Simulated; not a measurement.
Question: Lr+, configuration [Rn] 5f14 7s2 (the NIST ground configuration). Calculated with a radial shooting solver on a logarithmic mesh with Libxc functionals: Dirac Kohn-Sham, PBE, spin-unpolarised, spherical densities, point nucleus. Some entries of the table are withheld. Estimate them.

orbital  occ.  eigenvalue (hartree)  <r^2> (bohr^2)
1s1/2       2             -5654.093       0.0001856
2s1/2       2             -1104.706        0.002683
2p1/2       2             -1067.978        0.001798
2p3/2       4             -816.3805        0.002953
3s1/2       2             -288.6004         0.01752
3p1/2       2             -272.1108             (1)
3p3/2       4             -212.4318             (2)
3d3/2       4             -187.9418         0.01595
3d5/2       6             -176.7911         0.01750
4s1/2       2             -78.34381         0.07953
4p1/2       2             -70.71613         0.07830
4p3/2       4             -54.30077          0.1035
4d3/2       4             -42.70622          0.1000
4d5/2       6             -39.85520          0.1075
4f5/2       6             -24.57833         0.09573
4f7/2       8             -23.77257         0.09914
5s1/2       2             -18.54046          0.3204
5p1/2       2             -15.35393             (3)
5p3/2       4             -10.99550             (4)
5d3/2       4              -6.44638          0.5361
5d5/2       6              -5.81070          0.5806
6s1/2       2              -2.88527             (5)
6p1/2       2              -1.91944           1.906
6p3/2       4              -1.23895           2.834
5f5/2       6              -0.76731           1.158
5f7/2       8              -0.66985           1.250
7s1/2       2              -0.42162           11.35

Answer: 
(1) 3p1/2 <r^2> (bohr^2): 0.01556
(2) 3p3/2 <r^2> (bohr^2): 0.02157
(3) 5p1/2 <r^2> (bohr^2): 0.3399
(4) 5p3/2 <r^2> (bohr^2): 0.4501
(5) 6s1/2 <r^2> (bohr^2): 1.539

Run time: the calculation behind this took 0.24 s on one thread (processor not recorded).
